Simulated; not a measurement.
The numbers below are computed, except where a source is named.
Species: Mg2+. Configuration: [He] 2s2 2p5.5 3s0.5 (fractional occupations, a model configuration).

Level of theory: Dirac Kohn-Sham, BP86, spin-unpolarised, spherical densities, point nucleus; open shells fill j = l - 1/2 first (a radial shooting solver on a logarithmic mesh with Libxc functionals).

Energy parts (eV):
total: -5405.071
kinetic: 5414.466
electron-nucleus: -12696.031
Hartree: 2304.684
exchange-correlation: -428.190

Orbitals (lengths in bohr, moments of r in powers of bohr; r(max) is where P^2 peaks; r(90%) holds 90 % of the orbital's charge):
orbital  occ.  eigenvalue (eV)   r(max)  r(90%)
1s1/2       2        -1292.370  0.08503   0.233
2s1/2       2        -107.9989   0.5421    1.08
2p1/2       2         -75.1022   0.4702    1.12
2p3/2     3.5         -74.7962   0.4717    1.12
3s1/2     0.5         -20.8200    2.103    3.59

The highest occupied level is 3s1/2 at -20.820 eV. The density falls to 0.001 e/bohr^3 at r = 3.17 bohr. Summed over all electrons, <r^2> = 7.582 bohr^2, which gives a Langevin (diamagnetic) susceptibility term of -6 x 10^-6 cm^3/mol.

Run time: the run behind this needed 0.06 s of wall time on one thread (processor not recorded).
